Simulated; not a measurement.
Program: an electronic-structure code. Geometries: PBE0-D4/def2-TZVP. ΔE: electronic, gas phase. CCSD(T)/CBS adds triple-zeta CCSD(T) − MP2 to the extrapolated MP2 energy (def2 sets, frozen cores). This one scheme is used for every species. Functionals use def2-TZVPP. HSE06 is defined as in plane-wave codes. Scalar relativity is left out up to krypton. One conformer a species, not always the lowest.

Consider the ligand exchange at a Zn–O bond: `[NH2][Zn][OH]` + `O[SiH3]` → `[NH2][Zn][O][SiH3]` + H₂O.

`[NH2][Zn][OH]`:

Cartesian coordinates in Å:
```
N -1.158 -0.831 -0.206
Zn 0.388 0.106 -0.131
O 1.971 0.892 -0.254
H -1.994 -0.295 -0.396
H -1.351 -1.434 0.582
H 2.145 1.564 0.406
```

`O[SiH3]`:

```xyz
6

O     0.259   -1.123   -0.560
Si    0.050    0.285    0.270
H    -0.309   -1.288   -1.313
H     0.272    1.473   -0.599
H     1.049    0.266    1.361
H    -1.322    0.387    0.841
```

`[NH2][Zn][O][SiH3]`:

Cartesian coordinates in Å:
```
N 0.425 -0.366 -2.833
Zn 0.154 -0.408 -1.047
O -0.111 -0.652 0.679
Si -0.318 0.139 2.078
H -0.303 0.082 -3.373
H 1.310 0.022 -3.130
H 0.743 1.167 2.296
H -1.632 0.844 2.122
H -0.268 -0.827 3.209
```

H₂O:

Cartesian coordinates in Å:
```
O 0.246 -0.076 -0.292
H 0.213 0.713 0.253
H -0.459 -0.637 0.039
```

Q: Is it downhill or uphill in electronic energy at CCSD(T)/CBS, and by how much? (Estimate.)

A: the program gave: Downhill: ΔE = -27.5 kJ/mol.

Q: What do these levels give: CAM-B3LYP-D4, ωB97M-V, PBE-QIDH, PBE, BLYP, HSE06, RPA@PBE/def2-TZVPP, CCSD(T)/def2-SVP, HF/def2-TZVPP, CCSD/def2-TZVPP, MP2/def2-QZVPP, MP2/CBS(def2)? (An estimate is asked.)

A: The calculation gave: CAM-B3LYP-D4 -23.4, ωB97M-V -23.2, PBE-QIDH -26.4, PBE -15.1, BLYP -14.1, HSE06 -21.4, RPA@PBE/def2-TZVPP -26.5, CCSD(T)/def2-SVP -44.9, HF/def2-TZVPP -32.4, CCSD/def2-TZVPP -28.2, MP2/def2-QZVPP -26.8, MP2/CBS(def2) -26.5 kJ/mol.

Largest T1 diagnostic among the species: 0.017.

Leaving LDA and LC-ωPBE aside and taking each functional with its dispersion term where it has one, the values, not all of them listed here, spread over 11.9 kJ/mol, from BHLYP-D4 to PBE-D4. In def2-TZVPP, CCSD(T) changes the Hartree–Fock value by +4.9 kJ/mol (the triples alone add +0.8 kJ/mol) and MP2 by +5.8 kJ/mol.

Wall times of runs on species here (3 to 9 atoms): CCSD(T)/def2-SVP single point (2 runs), 0.15 to 0.4 s each on 2 threads; PBE0-D4/def2-TZVPP single point (4 runs), 0.2 to 3.2 s each on 2 to 4 threads; B3LYP-D4/def2-TZVPP single point (4 runs), 0.25 to 5.5 s each on 2 to 4 threads; CCSD(T)/def2-TZVPP single point (2 runs), 0.3 to 5.5 s each on 2 threads; MP2/def2-QZVPP single point, 4.3 s on 2 threads; PBE0-D4/def2-TZVP vibrational analysis (4 runs), 0.8 s to 1.9 min each on 2 to 4 threads. The processor was Arm Neoverse V1 (where recorded). Some hosts were shared with other jobs. The program was a development build.
